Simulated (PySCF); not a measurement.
The vertical singlet excitations below were computed for one of the candidates. Method: TDDFT CAM-B3LYP/def2-SVPD, vertical, gas phase, core orbitals frozen in the response in PySCF 2.14.0, density-fitted response routines. Geometries: GFN2-xTB, one conformer each.

| state | ν̃ (cm⁻¹) | f | main configurations (H = HOMO, L = LUMO) |
| --- | --- | --- | --- |
| S1 | 42320 | 0.192 | H→L (92%) |
| S2 | 45590 | 0.020 | H-1→L (69%), H→L+3 (27%) |
| S3 | 47320 | 0.0001 | H→L+1 (59%), H-2→L (27%) |
| S4 | 47890 | 0.013 | H-2→L (68%), H→L+1 (22%) |
| S5 | 51430 | 0.027 | H→L+4 (48%), H→L+6 (16%) |
| S6 | 51840 | 0.232 | H→L+3 (55%), H-1→L (22%) |
| S7 | 53420 | 0.0022 | H→L+2 (68%), H-1→L+1 (8%) |
| S8 | 54280 | 0.028 | H-1→L+1 (70%), H→L+2 (10%) |

Orbital energies (eV): HOMO-3 -10.39, HOMO-2 -9.01, HOMO-1 -8.33, HOMO -7.52, LUMO 0.52, LUMO+1 1.01, LUMO+2 1.52.

Question: Which candidate is it?
A. `CC[SiH](C)CC`
B. `Cn1ccpc1[SiH3]`
C. `FC[Si@@H]1CCN1`
D. `C#C[C@@H]1C[Si@H](CF)N1`

Answer: B. Its S1, at 5.25 eV, is the lowest among the candidates; the nearest of the others has S1 at 5.77 eV. S1 is HOMO→LUMO (92%). Löwdin shares by element: HOMO carbon 40% or more, phosphorus 31%, nitrogen 11% (atoms not listed hold the other 17%); LUMO phosphorus 32%, carbon 32% or more, nitrogen 14% (atoms not listed hold the other 21%). At the same level the other candidates give, for their lowest levels:
- `FC[Si@@H]1CCN1`: 5.77 eV (f 0.006); 6.54 eV (f 0.007); 6.86 eV (f 0.016); 7.13 eV (f 0.032); 7.48 eV (f 0.004); T1 5.47 eV; HOMO -8.20, LUMO 1.01 eV
- `CC[SiH](C)CC`: 7.66 eV (f 0.013); 7.89 eV (f 0.011); 8.12 eV (f 0.026); 8.30 eV (f 0.020); 8.39 eV (f 0.016); T1 7.46 eV; HOMO -9.26, LUMO 1.25 eV
- `C#C[C@@H]1C[Si@H](CF)N1`: 5.82 eV (f 0.018); 6.37 eV (f 0.006); 6.54 eV (f 0.006); 6.76 eV (f 0.004); 6.84 eV (f 0.014); T1 5.33 eV; HOMO -8.43, LUMO 0.78 eV
Triplets come from the Tamm–Dancoff approximation.

Cost: 4 timed runs behind this (TDDFT CAM-B3LYP/def2-SVPD; inputs of 14 to 20 atoms) took 50 s to 2.3 min of wall time each, on one thread of Arm Neoverse V1 or Intel Xeon at 2.5 GHz. The hosts were shared with other jobs.
